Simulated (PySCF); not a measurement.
# A survey of ¹⁹F NMR shifts

Equivalent nuclei averaged, no relativistic terms, in vacuum, one conformer. GIAO PBE0/pcSseg-1 shieldings; GFN2-xTB structure; PySCF.

Shieldings were converted by a linear fit to measured shifts: ¹⁹F: δ = 146.13 − 0.903σ +14.6 on sp3 carbon (rms 6.0 ppm, 223 shifts, 7.0 ppm with the 5 outliers that the fit left out vs CFCl3, solution or neat liquid). A few per cent of atoms miss by over 2 rms, more outside the fitted compound classes.

(1) Give the ¹⁹F shifts of `CC#C[Si@H]1C[C@H](F)C1`.

(2) Match the shifts 21.5, -97.9, -129.6, -226.2 ppm to `CO[Si@@H]1CC(C[SiH3])=C1F`, `CC[C@@H]1OCC[C@H](F)O1`, `CC(C)(CF)COC=O`, `CC[C@@](C)(OC)C(=O)F`.

Results:

(1) 
```tsv
compound	environment	δ (ppm)
CC#C[Si@H]1C[C@H](F)C1	fluorine on an sp3 carbon	-137.4
```

(2) 21.5: CC[C@@](C)(OC)C(=O)F (fluorine bonded to C); -97.9: CO[Si@@H]1CC(C[SiH3])=C1F (vinylic fluorine); -129.6: CC[C@@H]1OCC[C@H](F)O1 (fluorine on an sp3 carbon); -226.2: CC(C)(CF)COC=O (fluorine on an sp3 carbon).

Run times: 5 timed runs behind this (PBE0/pcSseg-1 NMR shielding; inputs of 17 to 20 atoms) took 29 to 84 s of wall time each (median 52 s), on one thread of Arm Neoverse V1 or Intel Xeon at 2.5 GHz (where recorded). Some hosts were shared with other jobs, which can slow a run.
